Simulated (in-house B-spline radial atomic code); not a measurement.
Orbital energies and mean radii along the 17-electron series, configuration [Ne] 3s2 3p5. The effective charge is n√(-2ε), a non-relativistic measure. Computed with an all-electron radial atomic-structure program (B-spline basis): Dirac-Hartree-Fock, average of the configuration, finite nuclei.

For ions that NIST doesn't list, the configuration is carried over from the isoelectronic series.

```tsv
ion	Z	energy of 2s1/2 (Eh)	mean radius of 2s1/2 (bohr)	energy of 3p3/2 (Eh)	mean radius of 3p3/2 (bohr)	energy of 1s1/2 (Eh)	mean radius of 1s1/2 (bohr)	effective charge of 2s1/2
Fl97+	114	-1897.1	0.038572	-602.83	0.11123	-7804.02	0.0094808	123.19
Mc98+	115	-1948.35	0.037886	-615.31	0.11004	-7993.98	0.0093134	124.85
Lv99+	116	-2000.97	0.037208	-627.93	0.10887	-8188.24	0.0091479	126.52
Ts100+	117	-2055.13	0.036535	-640.69	0.10772	-8387.44	0.0089833	128.22
Og101+	118	-2110.87	0.035869	-653.6	0.10659	-8591.6	0.0088199	129.95
```

(1) How does the screening of 2s1/2 change?

## Answers

(1) Z less the effective charge goes from -9.19 at Z = 114 to -11.95 at Z = 118.

Time and hardware: 5 timed runs behind this took 0.34 to 0.46 s of wall time each (median 0.37 s), on one thread (processor not recorded).
